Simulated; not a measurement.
Al II, 12 electrons, occupied as [He] 2s2 2p5 3s2 3d1 (not the ground configuration).

All-electron calculation, non-relativistic Kohn-Sham, PBE, spin-polarised, spherical densities, point nucleus; open shells are filled with parallel spins first. Program: a radial shooting solver on a logarithmic mesh with Libxc functionals.

Energy parts (hartree):
| part | energy |
|---|---|
| total | -238.92681 |
| kinetic | 238.57656 |
| electron-nucleus | -560.27139 |
| Hartree | 100.14978 |
| exchange-correlation | -17.38177 |

Orbitals (lengths in bohr, moments of r in powers of bohr; r(max) is where P^2 peaks; r(90%) holds 90 % of the orbital's charge):
| orbital | occ. | eigenvalue (hartree) | r(90%) | r(max) |
|---|---|---|---|---|
| 1s up | 1 | -56.86690 | 0.215 | 0.07871 |
| 1s down | 1 | -56.81441 | 0.215 | 0.07868 |
| 2s up | 1 | -5.08770 | 0.954 | 0.4895 |
| 2s down | 1 | -4.98123 | 0.960 | 0.4910 |
| 2p up | 3 | -3.72520 | 0.953 | 0.4167 |
| 2p down | 2 | -3.60905 | 0.963 | 0.4189 |
| 3s up | 1 | -0.74566 | 3.15 | 1.811 |
| 3s down | 1 | -0.71243 | 3.15 | 1.809 |
| 3d up | 1 | -0.19483 | 5.85 | 2.833 |

The highest occupied level is 3d up at -5.302 eV. Summed over all electrons, <r^2> = 29.11 bohr^2, which gives a Langevin (diamagnetic) susceptibility term of -23.1 x 10^-6 cm^3/mol.

Run time: the run behind this took 0.1 s of wall time on one thread (processor not recorded).
